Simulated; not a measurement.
**Energy profile**

The step: CH₅NOSi ([NH][C]([OH])[SiH3]) + H₂O → CH₅NOSi ([NH2][C]([O])[SiH3]) + H₂O; bonds formed: H1–O7, N5–H6; bonds broken: H1–O2, H6–O7 (atoms numbered as in the saddle structure below).

H1  (-0.304, -1.081, -1.477)
O2  (-0.259, -1.252, -0.291)
C3  (0.050, -0.098, 0.185)
Si4  (0.220, 0.002, 2.081)
N5  (0.230, 0.914, -0.619)
H6  (0.032, 0.465, -1.822)
O7  (-0.195, -0.465, -2.539)
H8  (1.313, -0.902, 2.510)
H9  (-1.063, -0.412, 2.696)
H10  (0.539, 1.405, 2.454)
H11  (0.478, 1.794, -0.196)
H12  (-1.042, -0.369, -2.982)
(Å)

Electronic energies by CCSD(T) at an estimated basis limit (MP2 extrapolated from triple and quadruple zeta, plus CCSD(T) − MP2 in triple zeta), on PBE0-D4/def2-TZVP structures; CH7NO2Si, singlet; no counterpoise correction. Program: an electronic-structure code. Basis: def2-TZVPP and def2-QZVPP. Cores are frozen in the correlated methods. Extrapolation: Hartree–Fock as exp(−7.88 √X), correlation as X^−2.97.

Give the profile in kJ/mol, counted from the separated reactants. (To be estimated.)

By the calculation:
```json
{"point": "separated: CH5NOSi (linked as [NH][C]([OH])[SiH3]; H1, O2, C3, Si4, N5, H8, H9, H10, H11; singlet) + H2O (H6, O7, H12; singlet)", "kJ/mol": "0.0"}
{"point": "start structure", "kJ/mol": "-44.3"}
{"point": "saddle", "kJ/mol": "11.7"}
{"point": "end structure", "kJ/mol": "-79.1"}
{"point": "separated: H2O (H1, O7, H12; singlet) + CH5NOSi (linked as [NH2][C]([O])[SiH3]; O2, C3, Si4, N5, H6, H8, H9, H10, H11; singlet)", "kJ/mol": "-37.9"}
```

The T1 diagnostic stays at or below 0.017.

For scale, one of the runs: CCSD(T)/def2-TZVPP, 264 basis functions, launched by `dft run in.yaml --threads 8 --pin off --events-out ev --progress --plain --max-ram 19148MiB`. Hardware: 8 CPU threads of an Intel Xeon 6975P-C, shared host. Wall time 23 s; peak host memory 7.3 GiB.
